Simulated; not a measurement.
Results of a calculation; reference values are marked as such.
Q: Cn, configuration [Rn] 5f14 6d10 7s2 (a chosen configuration; the ground configuration is not known). Level of theory: scalar-relativistic Kohn-Sham, SCAN, spin-polarised, spherical densities, finite nucleus; meta-GGA in the generalised Kohn-Sham scheme; Fermi nuclear charge, rms radius 6.07 fm (estimated from 0.836 A^(1/3) + 0.57 fm) (a radial shooting solver on a logarithmic mesh with Libxc functionals). Some entries of the table are withheld. Estimate them.

orbital,occ.,eigenvalue (eV),<1/r> (bohr^-1),r(max) (bohr)
1s,2,-192329.9,187.1,0.005268
2s,2,-39194.21,44.21,0.03428
2p,6,-29443.55,31.39,0.03183
3s,2,-10516.79,(1),0.09926
3p,6,-7910.293,12.29,0.1078
3d,10,-6322.601,11.04,0.08954
4s,2,-3007.384,(2),0.2203
4p,6,-2163.115,5.589,0.2464
4d,10,-1556.446,4.993,0.2493
4f,14,-994.4439,(3),0.2105
5s,2,-775.7097,3.239,0.4394
5p,6,-496.3663,2.656,0.5037
5d,10,(4),2.272,0.5531
6s,2,-134.9024,1.469,0.8743
5f,14,-73.1110,1.831,0.6112
6p,6,-61.3043,1.120,(5)
7s,2,-9.5171,0.5143,2.094
6d,10,-8.3526,0.7431,1.388

A: 
(1) 3s <1/r> (bohr^-1): 15.74
(2) 4s <1/r> (bohr^-1): 6.867
(3) 4f <1/r> (bohr^-1): 4.627
(4) 5d eigenvalue (eV): -275.1526
(5) 6p r(max) (bohr): 1.062

Timing: the run behind this took 0.44 s on one thread of Arm Neoverse N1. The host was shared with other jobs, which can slow a run.
